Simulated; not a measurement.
Values are calculated unless marked as measured or tabulated.
Neutral bismuth, 83 electrons, occupied as [Hg] 6p3. Level of theory: non-relativistic Kohn-Sham, exchange-only PBE, spin-polarised, spherical densities, point nucleus; open shells are filled with parallel spins first (spin-orbit coupling, left out, can overturn this in heavy ions); relativity is left out, which matters for an element this heavy (a radial shooting solver on a logarithmic mesh with Libxc functionals).

Radial electron density D(r) = 4 pi r^2 rho(r):

r (bohr)   D(r) (e/bohr)   spin D(r)
0.0008282          3.089  -0.0000151
0.0009719          4.153  -0.0000203
0.001131           5.482  -0.0000266
0.001328           7.307  -0.0000351
0.001546           9.551  -0.0000453
0.001814           12.58  -0.0000585
0.002112           16.23  -0.0000735
0.002478           21.03  -0.0000915
0.002885           26.65   -0.000110
0.003386           33.78   -0.000126
0.003941           41.76   -0.000135
0.004625           51.37   -0.000127
0.005385           61.45  -0.0000852
0.006319           72.61   0.0000228
0.007356           83.10    0.000229
0.008633           93.13    0.000621
0.01005            100.7     0.00125
0.01179            105.7     0.00231
0.01373            107.2     0.00382
0.01611            105.5     0.00610
0.01891            101.8     0.00917
0.02201            98.92      0.0127
0.02583            99.42      0.0167
0.03007            105.5      0.0201
0.03529            118.0      0.0218
0.04108            132.9      0.0202
0.04821            146.2      0.0144
0.05612            151.2     0.00558
0.06586            146.0    -0.00378
0.07667            135.2    -0.00732
0.08998            126.5   -0.000261
0.1047             127.8      0.0161
0.1229             137.3      0.0337
0.1431             143.0      0.0368
0.1679             133.8      0.0202
0.1955             111.9   -0.000231
0.2294             90.66     0.00119
0.2671             86.10      0.0326
0.3134             94.85      0.0662
0.3649             99.32      0.0587
0.4282             86.96      0.0149
0.5025             62.03    0.000672
0.585              40.63      0.0608
0.6865             29.21       0.157
0.7991             26.36       0.178
0.9378             24.45      0.0803
1.092              20.11     -0.0381
1.281              13.94     -0.0229
1.492              8.860       0.204
1.75               5.460       0.603
2.038              3.771       0.982
2.391              2.808        1.22
2.784              2.126        1.21
3.267              1.461       0.979
3.803             0.9069       0.676
4.463             0.4755       0.385
5.195             0.2232       0.193
6.097            0.08591      0.0782
7.098            0.02909      0.0275
8.329           0.007380     0.00716
9.697           0.001537     0.00151
11.38          0.0002138    0.000212

D(r) has 4 maxima, at r = 0.0136, 0.0561, 0.143, 0.356 bohr, and minima at 0.0235, 0.0952, 0.257 bohr, inside which lie 1.92, 11.44, 30.53 electrons.

Time and hardware: the calculation behind this took 0.22 s of wall time on one thread (processor not recorded).
